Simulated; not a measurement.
Two isomers of CH8N2Si2: A = `N=C([SiH3])[SiH2]N`, B = `C=N[SiH](N)[SiH3]`.

Calculated with an electronic-structure code (gas phase, PBE0-D4/def2-TZVP geometries, no zero-point term in ΔE). CBS: MP2 limit from def2 TZ/QZ plus the TZ coupled-cluster correction, frozen cores. Functionals use def2-TZVPP. B3LYP here is the variant with VWN-RPA as its local correlation; programs differ in this. One conformer a species, not always the lowest.

**Question.** Which isomer does CCSD(T)/CBS put lower? Give the gap. (An estimate is asked.)

**Answer.** The program gave: B, by 59.8 kJ/mol.

**Question.** Give E(B) − E(A) in kJ/mol with HF/def2-TZVPP, PBE0-D4, B3LYP-D4, ωB97M-V, CCSD(T)/def2-TZVPP, MP2/def2-TZVPP, r2SCAN-D4. (Estimate.)

**Answer.** The calculation gave: HF/def2-TZVPP -68.8, PBE0-D4 -65.7, B3LYP-D4 -62.8, ωB97M-V -57.3, CCSD(T)/def2-TZVPP -59.2, MP2/def2-TZVPP -59.2, r2SCAN-D4 -63.4. None reverses the order clearly.

Largest T1 diagnostic: 0.013.

In def2-TZVPP, CCSD(T) changes the Hartree–Fock value by +9.6 kJ/mol (the triples alone add +2.0 kJ/mol) and MP2 changes it by +9.6 kJ/mol.

Wall times of runs on species here (13 atoms): PBE0-D4/def2-TZVPP single point (2 runs), 4.1 to 4.2 s each; CCSD(T)/def2-TZVPP single point (2 runs), 4.2 to 4.3 min each. They ran on 4 threads of Arm Neoverse V1. The hosts were shared, and the program was a development build.
